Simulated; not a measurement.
Saddle point of CH$_{7}$GaO$_{2}$, closed shell (GaH₃O ([OH][GaH2]) + CH₄O ([CH3][OH]) → CH₅GaO ([CH3][O][GaH2]) + H₂O (still joined by a long Ga–O bond); bonds formed: O2–H5; dative contacts that become bonds: Ga1–O6; bonds broken: H5–O6; bonds weakened to dative contacts: Ga1–O2), PBE0-D4/def2-TZVP structure:

```
11
angstrom
Ga -0.8665 -0.4516 -1.0918
O 0.4354 -1.7739 -0.3681
H -0.6501 -0.2953 -2.6295
H -2.1841 -0.4961 -0.2568
H 0.8132 -0.6956 -0.0178
O 0.5202 0.5080 -0.0835
C 0.2718 1.2010 1.1181
H 1.0275 -2.1908 -0.9985
H -0.4216 0.6592 1.7725
H 1.2124 1.3527 1.6549
H -0.1582 2.1824 0.9004
```

Energies are electronic, without zero-point energy. Barriers and step energies count from the start structure reached by relaxing down the imaginary mode; all methods use the PBE0-D4 structures, on which another method's saddle can fall below an end. Program: an electronic-structure code. Basis: def2-TZVPP, with def2-QZVPP for the basis limit. Cores are frozen in the correlated methods. Filled d shells of the heavier atoms are correlated. The def2 sets are not built for correlating such inner shells, so the correlated values are less sure here. B3LYP uses VWN-RPA correlation. Extrapolation: Hartree–Fock as exp(−7.88 √X), correlation as X^−2.97.

```
      method  barrier (eV)  step energy (eV)
       SPW92         0.043             0.068
      PBE-D4         0.204             0.092
     BLYP-D4             ?             0.110
   r2SCAN-D4         0.255             0.109
      B97M-V         0.393             0.105
     PBE0-D4         0.280             0.105
    B3LYP-D4         0.331             0.119
  r2SCAN0-D4         0.310             0.115
    BHLYP-D4         0.429             0.134
CAM-B3LYP-D4         0.333             0.128
     wB97X-V         0.353             0.129
     wB97M-V         0.359             0.123
      B2PLYP             ?             0.125
    PBE-QIDH         0.325             0.116
  RPA on PBE         0.343             0.135
          HF         0.663             0.163
         MP2             ?             0.126
        CCSD         0.413             0.137
     CCSD(T)         0.360             0.129
```

(1) Fill in the withheld barriers. (An estimate is asked for; the value comes from the calculation.)

No T1 diagnostic of these runs exceeds 0.013.

Answers

(1) By the calculation: BLYP-D4 0.281; B2PLYP 0.346; MP2 0.315 eV. Each is the energy of the saddle less that of the start structure, by the same method.

For comparison, the barrier by CCSD(T) at an estimated basis limit (MP2 extrapolated from triple and quadruple zeta, plus CCSD(T) − MP2 in triple zeta) is 0.377 eV.

Labels in which every atom is bracketed show which atoms are joined, not bond orders.

For scale, one of the runs: CCSD(T)/def2-TZVPP, 239 basis functions, launched by `dft run in.yaml --threads 8 --pin off --events-out ev --progress --plain --max-ram 19148MiB`. Hardware: 8 CPU threads of an Intel Xeon Platinum 8488C, shared host. Wall time 58 s; peak host memory 4.8 GiB.
